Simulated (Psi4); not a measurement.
C$_{3}$H$_{9}$O$_{3}$Si, charge +1, singlet, geometry from GFN2-xTB (a state made from the parent by changing its charge); B3LYP/STO-3G (Psi4 1.11).

The Psi4 input:
```
memory 2 GB

molecule mol {
1 1
  C    -0.741345    2.707650   -0.131389
  O     0.082883    1.556769    0.038889
  Si   -0.000187   -0.000130   -0.000361
  O     1.273154   -0.855197    0.281860
  C     2.654685   -0.701947    0.599165
  O    -1.355219   -0.701506   -0.322903
  C    -1.913679   -2.005572   -0.465690
  H    -1.760087    2.436815   -0.397256
  H    -0.734293    3.261195    0.806866
  H    -0.297995    3.315400   -0.919365
  H     2.929596    0.344765    0.703011
  H     2.837854   -1.231435    1.533481
  H     3.231077   -1.162182   -0.202589
  H    -2.697026   -2.113862    0.283645
  H    -2.348196   -2.069260   -1.462682
  H    -1.162822   -2.780927   -0.335336
}

set basis sto-3g
set reference rks
set dft_spherical_points 110

energy('b3lyp')
print_variables()
```

Task: Predict the main parts of the log of this Psi4 run.

Result: 
```
   => Loading Basis Set <=

    Name: STO-3G
    Role: ORBITAL
    Keyword: BASIS

         ---------------------------------------------------------
                                   SCF
               by Justin Turney, Rob Parrish, Andy Simmonett
                          and Daniel G. A. Smith
                              RKS Reference
         ---------------------------------------------------------

  ==> Geometry <==

    Molecular point group: c1
    Full point group: C1

    Geometry (in Angstrom), charge = 1, multiplicity = 1:

       Center              X                  Y                   Z               Mass
    ------------   -----------------  -----------------  -----------------  -----------------
         C           -0.741360511174     2.707654101004    -0.131309110225    12.000000000000
         O            0.082867488826     1.556773101004     0.038968889775    15.994914619570
         SI          -0.000202511174    -0.000125898996    -0.000281110225    27.976926534650
         O            1.273138488826    -0.855192898996     0.281939889775    15.994914619570
         C            2.654669488826    -0.701942898996     0.599244889775    12.000000000000
         O           -1.355234511174    -0.701501898996    -0.322823110225    15.994914619570
         C           -1.913694511174    -2.005567898996    -0.465610110225    12.000000000000
         H           -1.760102511174     2.436819101004    -0.397176110225     1.007825032230
         H           -0.734308511174     3.261199101004     0.806945889775     1.007825032230
         H           -0.298010511174     3.315404101004    -0.919285110225     1.007825032230
         H            2.929580488826     0.344769101004     0.703090889775     1.007825032230
         H            2.837838488826    -1.231430898996     1.533560889775     1.007825032230
         H            3.231061488826    -1.162177898996    -0.202509110225     1.007825032230
         H           -2.697041511174    -2.113857898996     0.283724889775     1.007825032230
         H           -2.348211511174    -2.069255898996    -1.462602110225     1.007825032230
         H           -1.162837511174    -2.780922898996    -0.335256110225     1.007825032230

  Running in c1 symmetry.

  Rotational constants: A =      0.06672  B =      0.06667  C =      0.03399 [cm^-1]
  Rotational constants: A =   2000.08742  B =   1998.84471  C =   1019.07512 [MHz]
  Nuclear repulsion =  404.341646512298666

  Charge       = 1
[...]
   @DF-RKS iter   3:  -626.81121989360759   -1.15286e-01   8.19883e-04 ADIIS/DIIS
   @DF-RKS iter   4:  -626.81231131596337   -1.09142e-03   1.35382e-04 ADIIS/DIIS
   @DF-RKS iter   5:  -626.81233656975132   -2.52538e-05   3.43811e-05 DIIS
   @DF-RKS iter   6:  -626.81233862200429   -2.05225e-06   4.11626e-06 DIIS
   @DF-RKS iter   7:  -626.81233862441024   -2.40595e-09   4.19468e-06 DIIS
   @DF-RKS iter   8:  -626.81233865029060   -2.58804e-08   7.87945e-08 DIIS
  Energy and wave function converged.

  ==> Post-Iterations <==

   Electrons on quadrature grid:
      Ntotal   =   63.9995423764 ; deviation = -4.576e-04

    Orbital Energies [Eh]
    ---------------------

    Doubly Occupied:

[...]
    Virtual:

[...]
      48A      0.339869

    Final Occupation by Irrep:
              A
    DOCC [    32 ]
    NA   [    32 ]
    NB   [    32 ]

  @DF-RKS Final Energy:  -626.81233865029060

   => Energetics <=

    Nuclear Repulsion Energy =            404.3416465122986665
    One-Electron Energy =               -1654.9808115754481150
    Two-Electron Energy =                 677.3031727766478980
    DFT Exchange-Correlation Energy =     -53.4763463637890553
    Empirical Dispersion Energy =           0.0000000000000000
    VV10 Nonlocal Energy =                  0.0000000000000000
    Total Energy =                       -626.8123386502905987

Computation Completed

Properties will be evaluated at   0.000000,   0.000000,   0.000000 [a0]

Properties computed using the SCF density matrix

 Multipole Moments:

 ------------------------------------------------------------------------------------
     Multipole            Electronic (a.u.)      Nuclear  (a.u.)        Total (a.u.)
 ------------------------------------------------------------------------------------

 L = 1.  Multiply by 2.5417464519 to convert [e a0] to [Debye]
 Dipole X            :         -0.0000316           -0.0019053           -0.0019369
 Dipole Y            :         -0.0004297            0.0005094            0.0000797
 Dipole Z            :         -0.0083555            0.0098225            0.0014670
 Magnitude           :                                                    0.0024310

 ------------------------------------------------------------------------------------

  Variable Map:
  ----------------------------------------------------------------------------
[...]
  Array Variable Map:
  ----------------------------------------------------------------------------
[...]
[...]
```
